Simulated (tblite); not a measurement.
C₄H₂F₄NO (doublet state).
Numbering: `[N:1]#[C:2][C:3]([F:4])[CH2:5][O:6][C:7]([F:8])([F:9])[F:10]` (hydrogens: H11, H12 on C5)

A start from a force field or distance geometry was refined with GFN2-xTB geometry optimisation, gas phase in tblite. Values at the start:

| coordinate | start |
| --- | --- |
| N1≡C2 | 1.145 Å |
| C2–C3 | 1.498 Å |
| C3–F4 | 1.393 Å |
| C3–C5 | 1.494 Å |
| C5–O6 | 1.356 Å |
| C5–H11 | 1.104 Å |
| O6–C7 | 1.367 Å |
| C7–F8 | 1.393 Å |
| C7–F9 | 1.388 Å |
| C2–C3–F4 | 103.7° |
| C2–C3–C5 | 108.0° |
| C3–C5–O6 | 116.0° |
| F4–C3–C5 | 105.6° |
| C5–O6–C7 | 118.1° |
| O6–C7–F8 | 109.8° |
| F8–C7–F9 | 104.3° |
| F8–C7–F10 | 111.9° |
| C2–C3–C5–O6 | 60° |
| C3–C5–O6–C7 | 60° |

**Question.** How do these coordinates change at the GFN2-xTB level?

**Answer.** 
```tsv
coordinate	GFN2-xTB (Å or °)	change
C2–C3	1.372	-0.126
C5–O6	1.430	+0.074
C7–F9	1.320	-0.068
C3–F4	1.337	-0.056
C7–F8	1.346	-0.047
O6–C7	1.327	-0.040
N1≡C2	1.157	+0.012
C5–H11	1.098	-0.006
C3–C5	1.493	-0.001
C2–C3–C5	124.9	+16.9
C2–C3–F4	119.7	+16.0
F4–C3–C5	115.4	+9.8
F8–C7–F10	105.1	-6.8
C3–C5–O6	112.9	-3.1
F8–C7–F9	107.5	+3.2
O6–C7–F8	112.7	+2.9
C5–O6–C7	116.1	-2.0
C2–C3–C5–O6	32	-28
C3–C5–O6–C7	79	+19
```

The energy falls by 120.1 kJ/mol over 74 L-BFGS steps, the largest force on an atom goes from 4.35 to 0.009 eV/Å, and the atoms move by 0.279 Å rms after alignment. The bond that changes most is C2–C3 (ends: carbon bonded to C and N; carbon bonded to 2 C and F), which shortens by 0.126 Å. Bonds longer at the end by more than 0.005 Å: 2 of 11; shorter: 8. Among the dihedrals that turn most is F4–C3–C5–H12, from 50° to 94°. Rotational constants go from 2303, 868.9, 741.9 to 2220, 923.7, 784.1 MHz.

Its GFN2-xTB frequencies are all real (lowest 16 cm⁻¹). 3 starts were optimised and ended at 0.00, 0.27 and 0.96 kcal/mol (GFN2-xTB); the lowest of these is shown.

One conformer stands for the species.

The numbers are calculated, not measured.

Wall time of the runs with 12 atoms in the input: GFN2-xTB harmonic vibrations run, 0.32 s; GFN2-xTB geometry optimisation, 0.39 s. They ran on one thread of Arm Neoverse V1. Each time covers all that its run computed. The hosts were shared, so the times are rough.
